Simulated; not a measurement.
Reactions of `[CH3][Al]([OH])[SiH3]`.

Isolated molecules relaxed with PBE0-D4/def2-TZVP; ΔE leaves out vibrations. CCSD(T)/CBS is the MP2 limit (def2-TZVPP, def2-QZVPP) plus CCSD(T) − MP2 in def2-TZVPP, frozen cores. This one scheme is used for every species, atoms too. Functionals use def2-TZVPP. No spin–orbit coupling; open shells (•) take unrestricted orbitals. Spin–orbit coupling would lower the free atoms: a little for Al, C, O, Si. Each species was taken in one conformer, which may not be the lowest.

```tsv
reaction	revPBE-D4 (kJ/mol)	CCSD/CBS(def2) (kJ/mol)	PBE0-D4 (kJ/mol)	PBE-D4 (kJ/mol)	CCSD(T)/CBS(def2) (kJ/mol)
`[CH3][Al]([OH])[SiH3]` → Al• + C• + 7 H• + O• + Si•	3626	3668	3661	3699	3708
`[CH3][Al]([OH])[SiH3]` + `O[SiH3]` → `[CH3][Al]([OH])[O][SiH3]` + SiH₄	-139	-166	-145	-137	-163
`[CH3][Al]([OH])[SiH3]` + NH₃ → `[NH2][Al]([OH])[SiH3]` + CH₄	-91	-99	-93	-91	-98
`[CH3][Al]([OH])[SiH3]` + H₂ → `[OH][AlH][SiH3]` + CH₄	-15	-25	-21	-16	-20
```

Largest T1 diagnostic: 0.018, for Al•.

Wall times of runs on species here: PBE0-D4/def2-TZVP vibrational analysis (9 runs), 0.15 s to 2.8 min each. They ran on 2 to 4 threads of various AMD EPYC, Arm Neoverse and Intel Xeon processors (where recorded). Some shared hosts; development build.
